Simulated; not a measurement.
Job for B(H)3(CO) cation (CH3BO), SMILES B.[C-]#[O+] (of its parts, which are bonded in the computed structure), charge +1, multiplicity 2, CAM-B3LYP/def2-TZVPD. Geometry: ωB97X-D3(BJ)/def2-TZVP. A frequency run showed that this geometry is not a minimum. The multiplicity is an assumed one; other spin states were not compared. The isomer is the one that the SMILES or the coordinates give; other isomers of the formula were not compared.

Input:
```yaml
crystal:
  periodic: [false, false, false]
  atoms:
    - {symbol: B, position_ang: [-1.32673653, -0.11019868, -0.00000000]}
    - {symbol: H, position_ang: [-1.76691533, -0.26132232, -1.11941838]}
    - {symbol: H, position_ang: [-2.10710951, 0.90014254, -0.00000000]}
    - {symbol: H, position_ang: [-1.76691533, -0.26132232, 1.11941838]}
    - {symbol: O, position_ang: [1.35262031, 0.02253504, -0.00000000]}
    - {symbol: C, position_ang: [0.24227673, -0.00113080, 0.00000000]}
basis:
  gaussian:
    orbitals: def2-TZVPD
hamiltonian:
  xc: {name: CAM-B3LYP}
total_charge: 1
magnetization: {spin_polarized: true, initial_magnetization: 1}
```

Log of the run:

```
WARN dft: RAYON_NUM_THREADS=1 ignored (pool sized by the plan → 1); use --threads N
Functional definition: CAM-B3LYP
integrals: 0.04 GiB planned
676 factors; their error is unknown
integrals: 0.07 GiB planned
295 factors; integrals over basis functions are off by at most 2.6e-5 eV
mean field: 0.63 GiB planned
mean field evaluation 1: about -3789.2539 eV, gradient 4.8e1 eV
mean field evaluation 2: about -3776.5224 eV, gradient 7.6e1 eV
mean field evaluation 4: about -3797.2956 eV, gradient 2.3e0 eV
mean field evaluation 8: about -3797.3354 eV, gradient 6.3e-2 eV
mean field evaluation 16: about -3797.3389 eV, gradient 2.7e-4 eV
mean field -3797.33893981 eV, -139.5496321094 hartree, gradient 5.6e-5 eV, S^2 0.756520; 0 other end points of the search recorded, 0 dependent functions left out
reference -3797.33904372 eV, -139.5496359280 hartree; 11, 10 occupied and 130, 131 virtual orbitals, 676 factors
Total energy: -3797.33904372 eV, -139.5496359280 hartree
```

The calculation finished and met its thresholds.
